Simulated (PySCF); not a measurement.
From one molecule to another.

First species: Al(OEt2)F3, C4H10AlF3O.
SMILES: `CC[O](CC)->[Al]([F])([F])[F]`

Second species: C8H8F6.
Cartesian coordinates in Å at the PBE0-D3(BJ)/def2-SVP level; atoms count from 1:
```
atom  x, y, z in Å
C1    -2.499   -1.054    0.304
C2    -1.235   -0.768   -0.005
C3    -0.402   -1.443   -1.076
C4     0.934   -0.699   -1.084
C5     1.039   -0.165    0.345
C6     2.196    0.781    0.567
F7     2.201    1.809   -0.282
F8     3.349    0.123    0.391
F9     2.203    1.270    1.810
C10   -0.391    0.283    0.703
C11   -0.800    1.684    0.266
F12   -2.083    1.906    0.568
F13   -0.089    2.627    0.887
F14   -0.663    1.870   -1.050
H15   -3.026   -0.531    1.105
H16   -3.054   -1.819   -0.247
H17   -0.253   -2.503   -0.811
H18   -0.902   -1.428   -2.056
H19    1.789   -1.334   -1.351
H20    0.910    0.147   -1.786
H21    1.255   -1.013    1.017
H22   -0.554    0.271    1.791
```

Levels: B3LYP/def2-SVPD for HOMO energy, LUMO energy, HOMO–LUMO gap and static isotropic polarisability; TDDFT B3LYP/def2-SVPD for lowest singlet excitation; TDA B3LYP/def2-SVPD for lowest triplet excitation (Tamm–Dancoff). Geometries: PBE0-D3(BJ)/def2-SVP. Each species is one conformer at its optimised geometry, gas phase, non-relativistic unless stated; the electronic structure was computed with PySCF and density fitting.

| property | column X | column Y |
| --- | --- | --- |
| HOMO energy | -7.58 eV | -9.20 eV |
| LUMO energy | -0.89 eV | -0.21 eV |
| HOMO–LUMO gap | 6.69 eV | 8.99 eV |
| lowest singlet excitation | 6.45 eV | 8.09 eV |
| lowest triplet excitation (Tamm–Dancoff) | 4.09 eV | 7.92 eV |
| static isotropic polarisability | 95.6 au | 73.9 au |

Task: Which column belongs to which species?

Result: Column X is the second species and column Y the first. The first has 19 atoms and 82 electrons, the second 22 and 110.

Task: How does each property change from the first species to the second?

Result: HOMO energy +1.62 eV; LUMO energy -0.68 eV; HOMO–LUMO gap -2.30 eV; lowest singlet excitation -1.64 eV; lowest triplet excitation (Tamm–Dancoff) -3.83 eV; static isotropic polarisability +21.7 au.

On the first: The 15 singlets span 8.09 to 9.79 eV, and their oscillator strengths add up to 0.45. S1 lies 0.90 eV below the HOMO–LUMO gap; its leading configuration is HOMO→LUMO, weight 0.95.

On the second: The vertical singlet–triplet gap S1 − T1 is 2.36 eV (TDDFT singlet less Tamm–Dancoff triplet; S1: HOMO→LUMO, weight 0.81; T1: HOMO→LUMO, weight 0.93). S1 lies 0.24 eV below the HOMO–LUMO gap; its leading configuration is HOMO→LUMO, weight 0.81.

Run times: of two timed runs behind this (TDDFT B3LYP/def2-SVPD; inputs of 19 to 22 atoms), the shorter took 63 s of wall time and the longer 70 s, on 2 threads of AMD EPYC 9R45 or Intel Xeon 6975P-C. The hosts were shared with other jobs.
